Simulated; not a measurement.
Compare A (`FC1N[SiH2]1`) with its isomer B (`F/C=N/[SiH3]`).

Calculated with an electronic-structure code (gas phase, PBE0-D4/def2-TZVP geometries, no zero-point term in ΔE). CBS: MP2 limit from def2 TZ/QZ plus the TZ coupled-cluster correction, frozen cores. Functionals use def2-TZVPP. B3LYP here is the variant with VWN-RPA as its local correlation; programs differ in this.

Problem. Which isomer does CCSD(T)/CBS put lower? Give the gap. (Best estimate.)

Solution. The program gave: B, by 24.3 kcal/mol.

Problem. Give E(B) − E(A) in kcal/mol with PBE0-D4, CCSD/def2-TZVPP, B3LYP-D4, B2PLYP, CCSD(T)/def2-TZVPP, PBE-D4, CCSD(T)/def2-SVP. (Best estimate.)

Solution. The program gave: PBE0-D4 -21.4, CCSD/def2-TZVPP -26.2, B3LYP-D4 -26.3, B2PLYP -26.6, CCSD(T)/def2-TZVPP -26.0, PBE-D4 -21.4, CCSD(T)/def2-SVP -28.5. None reverses the order clearly.

Problem. Does the order hold for the free energy at 298.15 K (harmonic terms from PBE0-D4)? (An estimate is asked.)

Solution. The program gave: Yes: G(B) − G(A) = -26.6 kcal/mol.

Largest T1 diagnostic: 0.014.

In def2-TZVPP, CCSD(T) changes the Hartree–Fock value by +7.3 kcal/mol (the triples alone add +0.2 kcal/mol) and MP2 changes it by +8.3 kcal/mol. At CCSD(T), def2-SVP lies −4.2 kcal/mol from the extrapolated value and def2-TZVPP −1.8 kcal/mol.

Wall times of runs on species here (8 atoms): PBE-D4/def2-TZVPP single point (2 runs), 1.7 to 2.5 s each; PBE0-D4/def2-TZVPP single point (2 runs), 1.7 to 3.7 s each; PBE0-D4/def2-TZVP relaxation (2 runs), 17 to 71 s each; PBE0-D4/def2-TZVP vibrational analysis (2 runs), 64 to 98 s each. They ran on 2 threads of AMD EPYC 9R14 or Arm Neoverse V1. The hosts were shared, and the program was a development build.
